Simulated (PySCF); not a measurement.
Magnetic shielding above rings: a mixed set.

Probes without a nucleus sit at each ring's centroid and 1 Å off its mean plane on both sides; NICS is minus the shielding there, NICSzz its component along the normal. Level: GIAO PBE0/pcSseg-1 (PySCF, non-relativistic, gas phase) on the GFN2-xTB geometries, one conformer each. Atom numbers follow the mapped SMILES.

Question: Order these rings by mean NICS(1)zz, lowest (most negative) first (ppm).
A. ring Si3–S5–C6–C7–S8 in `[CH3:1][O:2][Si:3]1([OH:4])[S:5][CH2:6][CH2:7][S:8]1`
B. ring P3–C4–C5–C6–C8–C9 in `[CH3:1][NH:2][P:3]1[CH2:4][CH2:5][CH:6]([CH3:7])[CH2:8][CH2:9]1`
C. ring C2–C3–C4–S5–C6–C7 in `[SiH3:1][CH:2]1[CH2:3][CH2:4][S:5][CH2:6][CH2:7]1`
D. ring C4–C5–C6–N7–C8–C9 in `[O:1]=[CH:2][O:3][c:4]1[cH:5][cH:6][n:7][cH:8][cH:9]1`
E. ring C2–C3–C4–O5–C6–O9 in `[O:1]=[C:2]1[CH:3]=[CH:4][O:5][C:6]([F:7])([F:8])[O:9]1`
F. ring C3–C4–O5–C6–C8–O9 in `[N:1]#[C:2][C@@H:3]1[CH2:4][O:5][C:6]([F:7])=[CH:8][O:9]1`
G. ring C2–C3–S4–C5–P7 in `[F:1][c:2]1[cH:3][s:4][c:5]([SiH3:6])[p:7]1`

Answer: D (-28.0), G (-24.4), F (-2.6), A (-1.4), E (-0.3), B (3.6), C (4.6).

```csv
SMILES,ring,NICS(0),NICS(1),NICS(1)zz,HOMA,rms pucker (Å),ring atoms with four or more neighbours
O=COc1ccncc1,6-membered ring with N; formal bonds all aromatic,-8.9,-11.3,-28.0,0.99,0.00,0
Fc1csc([SiH3])p1,5-membered ring with P and S; formal bonds all aromatic,-12.2,-11.1,-24.4,0.73,0.00,0
N#C[C@@H]1COC(F)=CO1,"6-membered ring with 2 O; formal bonds 1 double, 5 single",-4.5,-2.5,-2.6,–,0.19,2
CO[Si]1(O)SCCS1,5-membered ring with 2 S and Si; formal bonds all single,-8.8,-4.9,-1.4,–,0.23,3
O=C1C=COC(F)(F)O1,"6-membered ring with 2 O; formal bonds 1 double, 5 single",-1.5,-2.1,-0.3,–,0.11,1
CNP1CCC(C)CC1,6-membered ring with P; formal bonds all single,-3.2,-2.8,3.6,–,0.28,5
[SiH3]C1CCSCC1,6-membered ring with S; formal bonds all single,-2.0,-1.9,4.6,–,0.28,5
```

NICS(0) gives another order. The isotropic NICS(1) gives another order. HOMA uses Krygowski's 1993 parameters; it is left out where a ring has a four-coordinate atom, a triple bond, no multiple bond or a kind of bond without parameters. NICS(1) and NICS(1)zz are means over the two faces.

Cost: 7 timed runs behind this (PBE0/pcSseg-1 NMR shielding; inputs of 11 to 25 atoms) took 19 to 63 s of wall time each (median 55 s), on one thread of various AMD EPYC and Arm Neoverse processors (where recorded). Some hosts were shared with other jobs.
